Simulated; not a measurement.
Q: These are the eigenvalues of the occupied orbitals of an atom or ion with whole-number occupations (hartree). All-electron calculation, scalar-relativistic Kohn-Sham, PBE, spin-polarised, spherical densities, finite nucleus; Fermi nuclear charge, rms radius of each element as measured or else 0.836 A^(1/3) + 0.57 fm. Program: a radial shooting solver on a logarithmic mesh with Libxc functionals.

| orbital | eigenvalue |
|---|---|
| 1s up | -6243.936 |
| 1s down | -6243.934 |
| 2s up | -1244.329 |
| 2s down | -1244.322 |
| 2p up | -964.8129 |
| 2p down | -964.8063 |
| 3s up | -330.1704 |
| 3s down | -330.1511 |
| 3p up | -255.0298 |
| 3p down | -255.0086 |
| 3d up | -204.7979 |
| 3d down | -204.7787 |
| 4s up | -92.77137 |
| 4s down | -92.75518 |
| 4p up | -68.39610 |
| 4p down | -68.38235 |
| 4d up | -49.25656 |
| 4d down | -49.24066 |
| 4f up | -30.81668 |
| 4f down | -30.79499 |
| 5s up | -23.93937 |
| 5s down | -23.88097 |
| 5p up | -15.93314 |
| 5p down | -15.86575 |
| 5d up | -9.10474 |
| 5d down | -9.03246 |
| 6s up | -4.92676 |
| 6s down | -4.83125 |
| 6p up | -2.83254 |
| 5f up | -2.79726 |
| 5f down | -2.71467 |
| 6p down | -2.71139 |
| 6d up | -1.16467 |
| 7s up | -1.08241 |
| 7p up | -0.65406 |

Which element is it, and in what charge state? The configuration may be excited. Open shells, if any, are filled with parallel spins first.

A: Z = 107, bohrium, charge +2: Bh2+ in [Rn] 5f12 6d4 7s1 7p2. The list shows which subshells hold electrons but not how many an open one holds; the 1s level, -6243.9 hartree, gives Z - s = 111.7 by -(Z - s)^2/2, which with screening and relativity narrows Z to a few neighbours, and the depths of the outer levels then fix element, charge and occupations together.

The calculation behind this needed 0.39 s on one thread (processor not recorded).
